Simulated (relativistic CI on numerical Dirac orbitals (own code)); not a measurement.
Radial parameters of Rn XL

Calculated at this level of theory: Dirac-Coulomb-Breit CI, separate exchange-only KLI orbitals for each configuration, model QED (radiative potential, 1s self-energy scaled to tabulated hydrogen-like ionisation energies), unscaled Slater integrals (own radial code, finite nucleus).

Slater integrals F^k, G^k are unscaled and averaged over j, outside the closed core [Ar] 3d10; ζ comes from projecting the Hamiltonian with its Breit term on Σ l·s of the shell.

- 4s2.4p6.4d10.4f: ζ(4f) = 23132 cm⁻¹; <r>(4f) = 0.3326, <r^2>(4f) = 0.1257 (bohr units).
- 4s2.4p6.4d9.4f2: ζ(4d) = 118510, F^2(4f,4f) = 318710, F^4(4f,4f) = 208830, F^6(4f,4f) = 153080, F^2(4d,4f) = 283390, F^4(4d,4f) = 184190, G^1(4d,4f) = 289370, G^3(4d,4f) = 200050, G^5(4d,4f) = 147140, ζ(4f) = 22948 cm⁻¹; <r>(4d) = 0.3557, <r^2>(4d) = 0.1448, <r>(4f) = 0.333, <r^2>(4f) = 0.1261 (bohr units).
- 4s2.4p5.4d10.4f2: ζ(4p) = 995880, F^2(4f,4f) = 318660, F^4(4f,4f) = 208790, F^6(4f,4f) = 153050, F^2(4p,4f) = 288460, G^2(4p,4f) = 229050, G^4(4p,4f) = 168040, ζ(4f) = 22875 cm⁻¹; <r>(4p) = 0.3518, <r^2>(4p) = 0.1404, <r>(4f) = 0.3331, <r^2>(4f) = 0.1261 (bohr units).

Averages of the first 10 configurations, taken without configuration mixing, which lowers the lowest level and can move excited configurations by several eV; other configurations of the list can lie among them:

```csv
Configuration,Parity,States,Average energy above the lowest level (eV)
4s2.4p6.4d10.4f,odd,14,6.6
4s2.4p6.4d9.4f2,even,910,292.9
4s2.4p6.4d10.5s,even,2,333.7
4s2.4p5.4d10.4f2,odd,546,610.8
4s2.4p6.4d10.5p,odd,6,444.7
4s.4p6.4d10.4f2,even,182,879.4
4s2.4p4.4d10.4f3,odd,5460,1216.0
4s2.4p6.4d10.5d,even,10,577.0
4s2.4p6.4d9.4f.5s,odd,280,616.7
4s2.4p6.4d8.4f2.5s,even,8190,902.7
```

Run time: the calculation behind this took 1.2 s (wall time) on one thread (processor not recorded).
